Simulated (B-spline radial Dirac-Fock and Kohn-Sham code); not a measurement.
**Relativistic shifts of the levels of Bk⁶⁷⁺**

System: Bk⁶⁷⁺ in the configuration [Ar] 3d10 4s2.

Both columns are ΔSCF binding energies of the configuration average from a radial atomic solver: non-relativistic Hartree-Fock with a point nucleus, and Dirac-Fock with a finite nucleus and the Coulomb interaction alone, averaged over the two j levels with weights 2j+1.

```tsv
shell	Hartree-Fock (eV)	Dirac-Fock (eV)	shift (eV)	shift (%)
1s	117119.7	136930.7	+19811.08	+16.92
2s	24169.3	29784.9	+5615.56	+23.23
2p	23549.4	25562.6	+2013.14	+8.55
3s	9142.3	10720.8	+1578.48	+17.27
3p	8847.7	9508.2	+660.53	+7.47
3d	8327.8	8379.1	+51.30	+0.62
4s	4687.9	5281.3	+593.46	+12.66
```

Relativity binds 1s, 2s, 2p, 3s, 3p, 3d, 4s more strongly, among those listed most of all 2s in relative terms.

Values without a named source are computed, but for edge energies of neutral atoms, which are taken from tables.
